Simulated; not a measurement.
Valence configurations of Mt I (all share [Rn]). Method: Dirac Kohn-Sham, PBE, spin-unpolarised, spherical densities, point nucleus; open shells are shared between the two j in proportion to 2j + 1; computed with a radial shooting solver on a logarithmic mesh with Libxc functionals. Energies are relative to 5f14 6d7 7s2; eigenvalues in eV.

| valence | E (eV) | e(5f5/2) | e(5f7/2) | e(6d3/2) | e(6d5/2) | e(7p1/2) |
|---|---|---|---|---|---|---|
| 5f14 6d7 7s2 | 0.000 | -51.891 | -46.983 | -7.278 | -5.077 | - |
| 5f14 6d6.5 7s2 7p0.5 | 2.498 | -53.814 | -48.905 | -8.798 | -6.507 | -3.321 |
| 5f14 6d7 7s1.5 7p0.5 | 3.502 | -53.030 | -48.123 | -8.329 | -6.087 | -3.188 |
| 5f14 6d9 | 5.223 | -49.210 | -44.306 | -5.687 | -3.675 | - |
| 5f14 6d6 7s2 7p1 | 5.425 | -55.695 | -50.784 | -10.240 | -7.860 | -4.047 |
| 5f14 6d7 7s1 7p1 | 7.157 | -54.068 | -49.161 | -9.267 | -6.988 | -3.768 |
| 5f14 6d7 7p2 | 14.864 | -55.976 | -51.068 | -10.952 | -8.601 | -4.783 |
| 5f13.5 6d7 7s2 7p0.5 | 24.916 | -56.833 | -51.854 | -9.344 | -6.935 | -3.344 |
| 5f12 6d9 7s2 | 96.314 | -63.823 | -58.638 | -9.246 | -6.576 | - |
| 5f11 6d10 7s2 | 152.08 | -69.860 | -64.535 | -10.230 | -7.330 | - |

A standard periodic table (an extrapolation for this element) lists [Rn] 5f14 6d7 7s2 as the ground configuration; this level of theory agrees among the configurations tried. The energies are those of spherical spin-averaged densities, not of single terms.

Run times: 10 timed runs behind this took 0.24 to 0.28 s of wall time each (median 0.27 s), on one thread (processor not recorded).
